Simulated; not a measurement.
A small benchmark: atomisation enthalpy at 298 K

10 molecules holding an element past argon; the atomisation enthalpy at 298 K in kJ/mol, computed less measured. Shapes, held fixed at every level: PBE0-D4/def2-TZVP. Thermal terms are harmonic and unscaled (PBE0-D4/def2-TZVP); the spin-orbit lowering of the free atoms is taken from their spectra. Programs: an electronic-structure code. Measured values: Active Thermochemical Tables, CRC Handbook of Chemistry and Physics, NIST-JANAF tables.

Levels: A = SPW92/def2-TZVPP; B = r2SCAN-D4/def2-TZVPP; C = B2PLYP/def2-TZVPP; D = CCSD/def2-TZVPP.

| molecule | from tabulated heats | A | B | C | D |
| --- | --- | --- | --- | --- | --- |
| H2Te (hydrogen telluride) | 533 | +111 | +11 | +9 | -1 |
| AsF3 (arsenic trifluoride) | 1326 | +353 | +25 | +4 | -83 |
| BBr2F (dibromofluoroborane) | 1388 | +260 | +27 | -23 | -81 |
| BBrCl2 (bromodichloroborane) | 1262 | +241 | +39 | -21 | -80 |
| CBr3F (tribromofluoromethane) | 1264 | +378 | +19 | -50 | -124 |
| CBrCl3 (bromotrichloromethane) | 1236 | +353 | +17 | -55 | -132 |
| CHBrCl2 (bromodichloromethane) | 1341 | +302 | +11 | -42 | -104 |
| CHBrClF (bromochlorofluoromethane) | 1479 | +344 | +16 | -34 | -101 |
| C2H3IO (acetyl iodide) | 2570 | +467 | +21 | -28 | -143 |
| C2H4Br2 (1,1-dibromoethane) | 2566 | +413 | +7 | -45 | -117 |

Problem. Sum up the errors.

Solution. 
```json
{"level": "SPW92/def2-TZVPP", "kind": "LDA", "mean error": "+322.2", "mean absolute error": "322.2", "worst case": "C2H3IO"}
{"level": "r2SCAN-D4/def2-TZVPP", "kind": "meta-GGA", "mean error": "+19.3", "mean absolute error": "19.3", "worst case": "BBrCl2"}
{"level": "B2PLYP/def2-TZVPP", "kind": "double hybrid", "mean error": "-28.5", "mean absolute error": "31.1", "worst case": "CBrCl3"}
{"level": "CCSD/def2-TZVPP", "kind": "coupled cluster or CI", "mean error": "-96.6", "mean absolute error": "96.6", "worst case": "C2H3IO"}
```

On this set r2SCAN-D4/def2-TZVPP has the smallest mean absolute error and SPW92/def2-TZVPP the largest. SPW92/def2-TZVPP is too high in 10 of 10; r2SCAN-D4/def2-TZVPP is too high in 10 of 10; B2PLYP/def2-TZVPP is too low in 8 of 10; CCSD/def2-TZVPP is too low in 10 of 10. The heats of H2Te, C2H3IO come from older tables and can be uncertain by 10 kJ/mol or more. The molecules' own spin-orbit binding is left out, so errors for heavy halides read too negative. The tabulated values of AsF3, BBr2F, BBrCl2 are in doubt (older tables, estimates, or at odds with other calculations) and kept here. Over the 7 molecules whose values aren't doubted the mean absolute errors are A 338.3; B 14.6; C 37.6; D 103.1. Correlated wave functions converge slowly with the basis. CCSD also lacks the triples, which bind further. For atoms past krypton def2 sets carry core potentials with scalar relativity. Relativity is left out for As, Br. Outer-core shells of As, Br, I, Te are correlated in most correlated rows, in sets that cover them unevenly. The set is small.

Cost: 50 timed runs behind this (inputs of 3 to 8 atoms) took 0.2 s to 3.2 min of wall time each (median 4.7 s), on 2 to 4 threads of various AMD EPYC, Arm Neoverse and Intel Xeon processors (where recorded), plus one NVIDIA H100 GPU for one of the runs. Of these: r2SCAN-D4/def2-TZVPP single point (10 runs), 0.6 to 8 s each on 2 to 4 threads; PBE0-D4/def2-TZVP vibrational analysis (10 runs), 1.5 s to 2 min each on 2 to 4 threads. Launch command of the longest: `dft run in.yaml --threads 4 --pin off --events-out ev --progress --plain --max-ram 10444MiB`. The times give a sense of scale, and aren't a controlled comparison. Some hosts and some GPUs were shared, so the times are rough. The program was a development build.
